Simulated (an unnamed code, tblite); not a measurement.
Series SnMe3X: gap (eV) at several levels, gas phase, relaxed structures; the unnamed code, xTB through tblite. Core potentials for Sn in the def2 sets, no spin–orbit coupling. The structures are stationary points that may keep the symmetry of their start.

| species | state | geometry | GFN2-xTB | PBE-D4/def2-SVP | PBE-D4/def2-TZVP | r2SCAN-D4/def2-TZVP | PBE0-D4/def2-SVP | PBE0-D4/def2-TZVP |
| --- | --- | --- | --- | --- | --- | --- | --- | --- |
| Sn(SH)Me3 (C3H10SSn) | singlet | PBE-D4/def2-SVP | 3.09 | 4.80 | 4.69 | 5.28 | 6.99 | 6.80 |
| Sn(NH2)Me3 (C3H11NSn) | singlet | PBE0-D4/def2-SVP | 4.52 | 5.01 | 4.87 | 5.66 | 7.36 | 7.07 |
| Sn(OAc)Me3 (C5H12O2Sn) | singlet | r2SCAN-D4/def2-SVP | 4.66 | 5.39 | 5.38 | 5.99 | 8.11 | 7.80 |
| Sn(NMe2)Me3 (C5H15NSn) | singlet | PBE0-D4/def2-SVP | 3.33 | 4.19 | 3.91 | 4.63 | 6.41 | 6.01 |
| SnMe3(OiPr) (C6H16OSn) | singlet | r2SCAN-D4/def2-SVP | 4.53 | 5.09 | 4.88 | 5.64 | 7.55 | 7.21 |
| Sn(tBu)Me3 (C7H18Sn) | singlet | PBE-D4/def2-SVP | 4.57 | 5.55 | 5.16 | 5.83 | 7.54 | 7.03 |

Over the 6 species that have every level, the mean is 4.12 at GFN2-xTB, 5.00 at PBE-D4/def2-SVP, 4.82 at PBE-D4/def2-TZVP, 5.50 at r2SCAN-D4/def2-TZVP, 7.33 at PBE0-D4/def2-SVP, 6.99 at PBE0-D4/def2-TZVP. Orbital gaps grow with the share of exact exchange and aren't one observable across functionals.

The unnamed code was a development build.
